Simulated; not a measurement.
Reactions of CH9BOSi2 (`COB[SiH2][SiH3]`).

Gas-phase electronic energies from the program, PBE0-D4/def2-TZVP geometries. CCSD(T)/CBS adds triple-zeta CCSD(T) − MP2 to the extrapolated MP2 energy (def2 sets, frozen cores). This one scheme is used for every species. DFT in def2-TZVPP. def2 core potentials past Kr. For Au, Ga, In, Sn outer-core shells are correlated without core-valence functions, which leaves a few kJ/mol of doubt a bond. Scalar relativity is left out up to krypton. One conformer a species, not always the lowest. Close contacts that the SMILES don't draw, and that count in the energies: S···B 2.18 Å in `[SiH3][SiH2]BC=S`.

```json
{"reaction": "`COB[SiH2][SiH3]` + `C[N]1[CH2][AlH]1` → `[SiH3][SiH2][N]1[CH2][AlH]1` + `CBOC`", "B2PLYP (kJ/mol)": "-151"}
{"reaction": "`COB[SiH2][SiH3]` + H₂ → `BOC` + `[SiH3][SiH3]`", "B2PLYP (kJ/mol)": "-42"}
{"reaction": "`COB[SiH2][SiH3]` + `O=CO` → `O=CO[SiH2][SiH3]` + `BOC`", "B2PLYP (kJ/mol)": "-92"}
{"reaction": "`COB[SiH2][SiH3]` + `NB(F)Cl` → `COBB(F)Cl` + `N[SiH2][SiH3]`", "B2PLYP (kJ/mol)": "89"}
{"reaction": "`COB[SiH2][SiH3]` + `[OH][In]([OH])[SH]` → `[OH][In]([SH])[O][SiH3]` + `COB[SiH3]`", "B2PLYP (kJ/mol)": "-100"}
{"reaction": "`COB[SiH2][SiH3]` + `[AuH]` → `B[SiH2][SiH3]` + `C[O][Au]`", "B2PLYP (kJ/mol)": "270"}
{"reaction": "`COB[SiH2][SiH3]` + `[SiH3][GaH][SH]` → `[SiH3][S][GaH][SiH3]` + `COB[SiH3]`", "B2PLYP (kJ/mol)": "-51"}
{"reaction": "`COB[SiH2][SiH3]` + `[SiH3]S` → `COB[SiH3]` + `[SiH3][SiH2]S`", "B2PLYP (kJ/mol)": "6"}
{"reaction": "`COB[SiH2][SiH3]` + `S=CBS` → `[SiH3][SiH2]BC=S` + `COBS`", "B2PLYP (kJ/mol)": "-2"}
{"reaction": "`COB[SiH2][SiH3]` + `[OH][SnH3]` → `[SiH3][SiH2][O][SnH3]` + `BOC`", "B2PLYP (kJ/mol)": "-118"}
```

Give the CCSD(T)/CBS values in the same order. (Estimate.)

The calculation gave: -153, -34, -91, 88, -98, 276, -53, 6, -2, -115 kJ/mol.

Largest T1 diagnostic: 0.033, for `C[O][Au]`, so its coupled-cluster energy is less sure.

Wall-clock times of runs on species here (2 to 14 atoms): PBE0-D4/def2-TZVPP single point (27 runs), 0.05 to 7.5 s each on 2 to 4 threads; PBE0-D4/def2-TZVP relaxation (27 runs), 0.15 to 79 s each on 2 to 4 threads; CCSD(T)/def2-TZVPP single point (27 runs), 0.1 s to 16 min each on 2 to 4 threads, plus one NVIDIA H100 GPU for 2 of the runs; PBE0-D4/def2-TZVP vibrational analysis (21 runs), 0.15 s to 2.7 min each on 2 to 4 threads. They ran on various AMD EPYC, Arm Neoverse and Intel Xeon processors (where recorded). Some hosts and some GPUs were shared with other jobs. The program was a development build.
